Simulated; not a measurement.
Reactions of `C#[C][Zr]([OH])([OH])[F]`.

Calculated with an electronic-structure code (gas phase, PBE0-D4/def2-TZVP geometries, no zero-point term in ΔE). CCSD(T)/CBS is the MP2 limit (def2-TZVPP, def2-QZVPP) plus CCSD(T) − MP2 in def2-TZVPP, frozen cores. This one scheme is used for every species. Functionals use def2-TZVPP. Elements past krypton have def2 core potentials. For Ge, I, Se, Sn, Zr outer-core shells are correlated without core-valence functions, which leaves a few kJ/mol of doubt a bond. Scalar relativity is left out up to krypton. One conformer a species, not always the lowest.

```csv
reaction,B2PLYP (kJ/mol),PBE0-D4 (kJ/mol),CCSD/CBS(def2) (kJ/mol),PBE-D4 (kJ/mol)
`C#[C][Zr]([OH])([OH])[F]` + `[SeH][SnH3]` → `[OH][Zr]([OH])([F])[SeH]` + `C#[C][SnH3]`,-12,-10,-10,-8
`C#[C][Zr]([OH])([OH])[F]` + `BCS` → `[OH][Zr]([OH])([F])[SH]` + `BCC#C`,-101,-108,-100,-105
`C#[C][Zr]([OH])([OH])[F]` + HI → `[OH][Zr]([OH])([F])[I]` + acetylene,-125,-128,-127,-122
`C#[C][Zr]([OH])([OH])[F]` + HCl → `C#[C][Zr]([OH])([OH])[Cl]` + H–F,17,10,10,17
`C#[C][Zr]([OH])([OH])[F]` + CH₃OH → `C#[C][Zr]([OH])([F])[O]C` + H₂O,-14,-13,-14,-14
`C#[C][Zr]([OH])([OH])[F]` + H₂O → `[OH][Zr]([OH])([OH])[F]` + acetylene,-96,-90,-96,-90
`C#[C][Zr]([OH])([OH])[F]` + `Cl[SiH2][S][GeH3]` → `C#[C][Zr]([OH])([F])[Cl]` + `O[SiH2][S][GeH3]`,-34,-31,-30,-28
`C#[C][Zr]([OH])([OH])[F]` + H–F → `[OH][Zr]([OH])([F])[F]` + acetylene,-151,-145,-146,-147
`C#[C][Zr]([OH])([OH])[F]` + HCl → `C#[C][Zr]([OH])([F])[Cl]` + H₂O,-29,-35,-30,-32
`C#[C][Zr]([OH])([OH])[F]` + H₂Se → `[OH][Zr]([OH])([F])[SeH]` + acetylene,-71,-74,-73,-71
```

(1) Give the CCSD(T)/CBS values in the same order. (Best estimate.)

Largest T1 diagnostic: 0.017, for `C#[C][Zr]([OH])([OH])[F]`.

Results:

(1) The program gave: -11, -99, -127, 8, -16, -92, -30, -142, -32, -74 kJ/mol.

Wall-clock times of runs on species here (2 to 12 atoms): PBE-D4/def2-TZVPP single point (22 runs), 0.2 to 10 s each on 2 to 4 threads, plus one NVIDIA H100 GPU for one of the runs; PBE0-D4/def2-TZVP vibrational analysis (19 runs), 0.8 s to 2.8 min each on 2 to 4 threads, plus one NVIDIA H100 GPU for one of the runs. They ran on various AMD EPYC, Arm Neoverse and Intel Xeon processors (where recorded). Some hosts and some GPUs were shared with other jobs. The program was a development build.
